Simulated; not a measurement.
System: C2H9Si2, net charge -1, singlet state. It need not be the lowest isomer of its formula. Whether it binds its extra electron was not tested at this geometry. 
Coordinates optimised at B3LYP-D3(BJ)/def2-TZVP:
```
Si
C 1 1.7678
H 2 1.0895 1 118.23
H 2 1.0906 3 112.38 1 143.89
H 1 1.5051 2 112.81 3 -38.48
C 1 1.9079 5 107.02 2 126.77
H 6 1.0934 1 110.07 5 -66.50
H 6 1.0942 7 109.13 1 -123.47
H 6 1.0942 7 107.70 8 -116.88
Si 1 2.4328 5 100.64 2 -128.49
H 10 1.5020 1 111.68 5 65.13
H 10 1.5042 11 103.35 1 -120.25
H 10 1.5156 11 102.52 12 -106.24
```
Charge -1, spin multiplicity 1.

Total electronic energies in hartree. Valence correlation only, unless marked. No spin-orbit coupling. No relativistic terms. CBS(X,Y): correlation extrapolated as X^-3; Hartree-Fock from the larger set.

| level | program | energy (Eh) |
|---|---|---|
| HF/aug-cc-pV(D+d)Z | unnamed code | -658.81217 |
| RI-HF/aug-cc-pV(T+d)Z | unnamed code | -658.85708 |
| RI-HF/aug-cc-pV(Q+d)Z | unnamed code | -658.86785 |
| PBE/def2-TZVPD | unnamed code | -660.22614 |
| r2SCAN-D3(BJ)/def2-TZVPD | unnamed code + dftd3 | -660.54510 |
| PBE0/def2-SVP | unnamed code | -659.99566 |
| PBE0/def2-TZVP | unnamed code | -660.29567 |
| r2SCANh-D4/def2-TZVPD | unnamed code + dftd4 | -660.53889 |
| r2SCAN0-D4/def2-TZVPD | unnamed code + dftd4 | -660.53063 |
| LC-wPBE-D4/def2-TZVPD | unnamed code + dftd4 | -660.42891 |
| MP2/cc-pV(Q+d)Z | unnamed code | -659.54221 |
| SCS-MP2/6-31G* | unnamed code | -659.17894 |
| SCS-MP2/cc-pV(T+d)Z | unnamed code | -659.50237 |
| CCSD/cc-pV(Q+d)Z | unnamed code | -659.59503 |
| CCSD(T)/CBS(aug-cc-pV(T+d)Z,aug-cc-pV(Q+d)Z) | unnamed code | -659.6548 |

Totals of different functionals don't rank their quality; only differences between species are comparable.
